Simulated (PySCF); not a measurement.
Species: C8H11P.
Bonds: C1–P2, P2–C3, P2–C4, C4–C5 (aromatic), C5–C6 (aromatic), C6–C7 (aromatic), C7–C8 (aromatic), C8–C9 (aromatic), C4–C9 (aromatic). Hydrogens: H10, H11, H12 on C1; H13, H14, H15 on C3; H16 on C5; H17 on C6; H18 on C7; H19 on C8; H20 on C9.

The same species was optimised twice, with GFN2-xTB and with PBE0-D3(BJ)/def2-SVP (PySCF), and the same property calculations (PySCF, gas phase) were run on both structures.

```json
{"coordinate": "C8–C9 (Å)", "GFN2-xTB": "1.384", "PBE0-D3(BJ)/def2-SVP": "1.396", "change": "+0.012"}
{"coordinate": "C4–C5 (Å)", "GFN2-xTB": "1.393", "PBE0-D3(BJ)/def2-SVP": "1.404", "change": "+0.011"}
{"coordinate": "C4–C9 (Å)", "GFN2-xTB": "1.390", "PBE0-D3(BJ)/def2-SVP": "1.400", "change": "+0.010"}
{"coordinate": "C5–C6 (Å)", "GFN2-xTB": "1.381", "PBE0-D3(BJ)/def2-SVP": "1.392", "change": "+0.011"}
{"coordinate": "C6–C7 (Å)", "GFN2-xTB": "1.385", "PBE0-D3(BJ)/def2-SVP": "1.396", "change": "+0.011"}
{"coordinate": "C7–C8 (Å)", "GFN2-xTB": "1.384", "PBE0-D3(BJ)/def2-SVP": "1.393", "change": "+0.009"}
{"coordinate": "P2–C3 (Å)", "GFN2-xTB": "1.852", "PBE0-D3(BJ)/def2-SVP": "1.845", "change": "-0.007"}
{"coordinate": "P2–C4 (Å)", "GFN2-xTB": "1.836", "PBE0-D3(BJ)/def2-SVP": "1.841", "change": "+0.005"}
{"coordinate": "C1–P2 (Å)", "GFN2-xTB": "1.857", "PBE0-D3(BJ)/def2-SVP": "1.854", "change": "-0.003"}
{"coordinate": "C1–P2–C3 (°)", "GFN2-xTB": "96.9", "PBE0-D3(BJ)/def2-SVP": "99.4", "change": "+2.5"}
{"coordinate": "C1–P2–C4 (°)", "GFN2-xTB": "97.8", "PBE0-D3(BJ)/def2-SVP": "99.2", "change": "+1.4"}
{"coordinate": "C3–P2–C4 (°)", "GFN2-xTB": "101.0", "PBE0-D3(BJ)/def2-SVP": "102.3", "change": "+1.3"}
{"coordinate": "P2–C4–C9 (°)", "GFN2-xTB": "123.7", "PBE0-D3(BJ)/def2-SVP": "124.6", "change": "+0.9"}
{"coordinate": "C5–C4–C9 (°)", "GFN2-xTB": "118.7", "PBE0-D3(BJ)/def2-SVP": "118.3", "change": "-0.4"}
{"coordinate": "P2–C4–C5 (°)", "GFN2-xTB": "117.4", "PBE0-D3(BJ)/def2-SVP": "117.1", "change": "-0.3"}
{"coordinate": "C4–C9–C8 (°)", "GFN2-xTB": "120.4", "PBE0-D3(BJ)/def2-SVP": "120.7", "change": "+0.3"}
{"coordinate": "C4–C5–C6 (°)", "GFN2-xTB": "120.8", "PBE0-D3(BJ)/def2-SVP": "121.0", "change": "+0.2"}
{"coordinate": "C1–P2–C4–C5 (°)", "GFN2-xTB": "-63", "PBE0-D3(BJ)/def2-SVP": "-76", "change": "-13"}
```

Rotational constants: A = 2880, B = 951.0, C = 776.6 MHz (GFN2-xTB) against A = 2857, B = 921.9, C = 769.9 MHz (PBE0-D3(BJ)/def2-SVP). Point groups within 0.08 Å: C1 and C1.

On the GFN2-xTB structure: HOMO (eV) -6.31 [PBE0/pcSseg-1]; LUMO (eV) -0.37 [PBE0/pcSseg-1]; dipole (D) 1.26 [PBE0/pcSseg-1]; GIAO shielding of C1/C3 (mean) (ppm) 168.4 [PBE0/pcSseg-1]; GIAO shielding of P2 (ppm) 379.9 [PBE0/pcSseg-1]; GIAO shielding of C4 (ppm) 33.7 [PBE0/pcSseg-1]; GIAO shielding of C5/C9 (mean) (ppm) 52.5 [PBE0/pcSseg-1]; GIAO shielding of C6/C8 (mean) (ppm) 53.4 [PBE0/pcSseg-1]; GIAO shielding of C7 (ppm) 55.0 [PBE0/pcSseg-1].

**Question.** What do these properties become on the PBE0-D3(BJ)/def2-SVP structure?

**Answer.** 
| property | level | on GFN2-xTB | on PBE0-D3(BJ)/def2-SVP | change |
| --- | --- | --- | --- | --- |
| HOMO (eV) | PBE0/pcSseg-1 | -6.31 | -6.30 | +0.01 |
| LUMO (eV) | PBE0/pcSseg-1 | -0.37 | -0.46 | -0.09 |
| dipole (D) | PBE0/pcSseg-1 | 1.26 | 1.27 | +0.01 |
| energy, GFN2-xTB geometry as zero (kcal/mol) | PBE0/pcSseg-1 | 0.0 | -0.8 | -0.8 |
| GIAO shielding of C1/C3 (mean) (ppm) | PBE0/pcSseg-1 | 168.4 | 167.5 | -0.9 |
| GIAO shielding of P2 (ppm) | PBE0/pcSseg-1 | 379.9 | 376.8 | -3.1 |
| GIAO shielding of C4 (ppm) | PBE0/pcSseg-1 | 33.7 | 34.6 | +0.9 |
| GIAO shielding of C5/C9 (mean) (ppm) | PBE0/pcSseg-1 | 52.5 | 49.0 | -3.5 |
| GIAO shielding of C6/C8 (mean) (ppm) | PBE0/pcSseg-1 | 53.4 | 50.7 | -2.7 |
| GIAO shielding of C7 (ppm) | PBE0/pcSseg-1 | 55.0 | 51.8 | -3.2 |

The heavy atoms differ by 0.151 Å rms after alignment. Among bonds between heavy atoms C4–C5, C5–C6, C6–C7 and C8–C9 change most and about equally (+0.011 to +0.012 Å). Changes are differences of the printed values. Neither structure is proved a minimum here.

Shape of the structure used: `[CH3:1][P:2]([CH3:3])[c:4]1[cH:5][cH:6][cH:7][cH:8][cH:9]1`: C1–P2–C4–C5 -76°.

Wall-clock times with 20 atoms in the input: PBE0/pcSseg-1 NMR shielding (2 runs), 30 to 51 s each; PBE0-D3(BJ)/def2-SVP geometry optimisation, 2.7 min. They ran on one thread of AMD EPYC 7R13 (where recorded). The times give a sense of scale, and aren't a controlled comparison. Some hosts were shared with other jobs.
